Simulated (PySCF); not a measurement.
## Working out the ionisation energy of Fe⁺

Fe⁺ [Ar] 3d6 4s1 (6D) → Fe²⁺ [Ar] 3d6 (5D). Calculation: PySCF 2.14, in dyall-ae2z (15s11p6d2f, 92 functions); scalar relativity by spin-free X2C-1e. Frozen: [Ne]; the 16 highest virtual orbitals dropped. Energies in hartree (1 hartree = 27.21139 eV):

| part | Fe⁺ (lower) | Fe²⁺ (upper) |
| --- | --- | --- |
| UHF | -1271.115809 | -1270.553296 |
| CCSD correlation | -0.447176 | -0.419485 |
| (T) | -0.008624 | -0.006565 |

Q: What does Hartree-Fock give?

A: (-1270.553296) − (-1271.115809) = 0.562513 hartree = 15.307 eV.

Q: What do CCSD and CCSD(T) give?

A: The CCSD correlation energies differ by 0.027691 hartree = 0.754 eV and the triples by 0.002059 hartree = 0.056 eV, so CCSD gives 16.061 eV and CCSD(T) 16.117 eV.

A first-order spin-orbit estimate adds -0.001 eV to CCSD(T) (valence and next inner shell), giving 16.116 eV against 16.199 eV (measured; NIST Atomic Spectra Database, ionization energies).

A double-zeta basis recovers only part of the correlation energy.

What remains against the reference includes basis incompleteness, the frozen core and higher excitations.
